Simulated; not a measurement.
Reactions of C4H3BrS (`Brc1cccs1`).

Computed with an electronic-structure code on PBE0-D4/def2-TZVP structures; ΔE is electronic, products minus reactants. CBS: MP2 limit from def2 TZ/QZ plus the TZ coupled-cluster correction, frozen cores. This one scheme is used for every species, atoms too. For atomizations the MP2-based limit and the directly extrapolated one differ by several kJ/mol either way, and by 10 to 25 for some Ge, Se and Sn compounds, so smaller differences from it don't rank the levels. Functionals use def2-TZVPP. No spin–orbit coupling; open shells (•) take unrestricted orbitals. Spin–orbit coupling would lower the free atoms: a little for C, S; clearly for Br. Bonds to Br are less sure, by a few kJ/mol each and by 10 to 20 or more in all where they break to atoms, as the def2 sets lack core-valence functions. Scalar relativity is left out up to krypton.

```
                             reaction  CCSD(T)/CBS(def2) (kJ/mol)
 `Brc1cccs1` → Br• + 4 C• + 3 H• + S•                        3876
   `Brc1cccs1` + H₂ → thiophene + HBr                         -84
            `Brc1cccs1` → `Brc1ccsc1`                           ?
`Brc1cccs1` + HCl → `Clc1cccs1` + HBr                           9
```

(1) Fill in the missing values. (Estimate.)

Largest T1 diagnostic: 0.013, for `c1ccsc1`.

Results:

(1) The program gave: `Brc1cccs1` → `Brc1ccsc1`: -8.5 kJ/mol.

Wall-clock times of runs on species here (2 to 9 atoms): PBE0-D4/def2-TZVPP single point (7 runs), 0.05 to 6 s each on 2 to 4 threads; PBE0-D4/def2-TZVP vibrational analysis (7 runs), 0.15 s to 4.5 min each on 2 to 4 threads, plus one NVIDIA H100 GPU for one of the runs. They ran on various AMD EPYC and Arm Neoverse processors (where recorded). Some hosts and some GPUs were shared, so the times are rough. The program was a development build.
